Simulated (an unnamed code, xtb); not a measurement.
**Relative energy of two isomers of C3HN3O**

Structure a: `N#Cc1nnco1`, a singlet. Structure b: `N#Cc1ncon1`, a singlet. Both are isolated molecules in the gas phase, relaxed with r2SCAN-D4/def2-SVP.

a (Å):

| atom | x (Å) | y (Å) | z (Å) |
| --- | --- | --- | --- |
| C | -0.2336 | 1.6915 | 1.1636 |
| C | -0.8443 | 1.6397 | -0.1139 |
| C | -1.0323 | 1.2434 | -2.1702 |
| N | 0.2641 | 1.7359 | 2.2148 |
| N | -2.0404 | 2.0330 | -0.4526 |
| N | -2.1566 | 1.7711 | -1.7978 |
| O | -0.1444 | 1.1249 | -1.1603 |
| H | -0.7339 | 0.8999 | -3.1588 |

b (Å):

| atom | x (Å) | y (Å) | z (Å) |
| --- | --- | --- | --- |
| C | 0.2205 | 2.1283 | 0.8220 |
| C | -0.5009 | 1.7490 | -0.3501 |
| C | -1.8783 | 0.8442 | -1.5935 |
| N | 0.8029 | 2.4321 | 1.7813 |
| N | -1.5618 | 0.8761 | -0.3378 |
| N | -0.1836 | 2.2256 | -1.5403 |
| O | -1.1039 | 1.6198 | -2.3644 |
| H | -2.6713 | 0.2833 | -2.0885 |

Runs give these differences E(b) − E(a): GFN2-xTB +0.484 eV; HF/STO-3G −0.032 eV (at GFN2-xTB geometries); r2SCAN-D4/def2-SVP//GFN2-xTB +0.209 eV.

Estimate E(b) − E(a) at the level CCSD(T)/def2-SVP + ΔMP2/def2-TZVPP.

Calculated at CCSD(T)/def2-SVP + ΔMP2/def2-TZVPP: E(b) − E(a) = +0.213 eV, so structure a lies lower.

How the difference moves with the method:

```tsv
level	geometry	E(b) − E(a) (eV)	departure from the last row (eV)	job, with rough time for the two
GFN2-xTB	GFN2-xTB	+0.484	+0.271	optimisation
HF/STO-3G	GFN2-xTB	−0.032	−0.245	single point, 0.68 s
r2SCAN-D4/def2-SVP//GFN2-xTB	GFN2-xTB	+0.209	−0.004	single point, 3.2 s
r2SCAN-D4/def2-SVP	r2SCAN-D4/def2-SVP	+0.209	−0.004	optimisation, 36 s
HF/def2-SVP	r2SCAN-D4/def2-SVP	+0.297	+0.083	part of the CCSD(T) run
MP2/def2-SVP	r2SCAN-D4/def2-SVP	+0.223	+0.010	part of the CCSD(T) run
CCSD(T)/def2-SVP	r2SCAN-D4/def2-SVP	+0.209	−0.004	single point
CCSD(T)/def2-SVP + ΔMP2/def2-TZVPP	r2SCAN-D4/def2-SVP	+0.213		single point, 32 s
```

As drawn, b has 1 C∷N, 1 N∷O in place of 1 N∷N, 1 C∷O (∷ is an aromatic bond).

HF/STO-3G puts the two in the other order. The largest departure from CCSD(T)/def2-SVP + ΔMP2/def2-TZVPP is that of GFN2-xTB, 0.271 eV. The last row adds to CCSD(T) the change of the MP2 difference between the two basis sets, here +0.004 eV.

With harmonic frequencies from r2SCAN-D4/def2-SVP (ideal gas, rigid rotor, one conformer each, 298.15 K, 1 atm): the zero-point term adds +0.005 eV; ΔH is +0.218 and ΔG +0.219 eV.

The correlated steps freeze 7 core orbitals. Run with the unnamed code, xtb 6.7.1; the last row on 2 threads of Intel(R) Xeon(R) Processor @ 2.70GHz on a shared host.
